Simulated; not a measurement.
Polarisability of the uranium ion U5+, [Rn] 5f1, at imaginary frequency. All-electron calculation, scalar-relativistic Kohn-Sham, LB94 model potential, spin-polarised, spherical densities, finite nucleus; open shells are filled with parallel spins first (spin-orbit coupling, left out, can overturn this in heavy ions); Fermi nuclear charge, rms radius 5.8571 fm. Program: a radial shooting solver on a logarithmic mesh with Libxc functionals. Response by self-consistent Sternheimer equations with the Hartree and adiabatic LDA kernel, the relativistic mass of each level held fixed and spin-orbit coupling left out.

w (hartree),alpha1(iw) (bohr^3)
0.00266,6.068
0.0143,6.067
0.0360,6.063
0.0697,6.047
0.118,6.008
0.186,5.924
0.280,5.758
0.413,5.457
0.605,4.946
0.892,4.152
1.35,3.096
2.12,1.975
3.59,1.046
6.94,0.4170
17.5,0.09926

Static values: alpha1 = 6.068 bohr^3 (0.8992 angstrom^3; uncoupled 10.58).

The run behind this needed 3.6 s of wall time on one thread (processor not recorded).
